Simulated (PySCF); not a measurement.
CI3, SMILES I[C-](I)I, charge -1.

Geometry optimised at B3LYP-D3(BJ)/def2-SVPD. The def2 effective core potentials stand for the cores of I; spin–orbit coupling is left out.

Two levels are set side by side: PBE/def2-SVPD (PySCF) and HF/def2-SVPD (PySCF). Same geometry, gas phase. Differences are taken from unrounded values.

```tsv
quantity	PBE
orbital gap (eV)	1.77
highest occupied level (eV)	-1.07
lowest empty level (eV)	0.70
mean polarisability (bohr³)	168.3
```

These are the PBE values. What does HF give? (Estimate from the structure and the level; the computed values follow.)


```
quantity                        HF  PBE minus HF
---------------------------  -----  ------------
orbital gap (eV)              8.33         -6.56
highest occupied level (eV)  -4.23          3.15
lowest empty level (eV)       4.11         -3.41
mean polarisability (bohr³)  155.0          13.3
```

Without exact exchange PBE keeps part of each electron's self-repulsion, which lifts occupied levels and narrows the gap. Loosely held outer electrons make PBE densities more polarisable. Differences between two approximate levels are no errors against the true value.

Rough cost on one machine, each run with all the roots and properties that it gave: HF against PBE about 1/3.
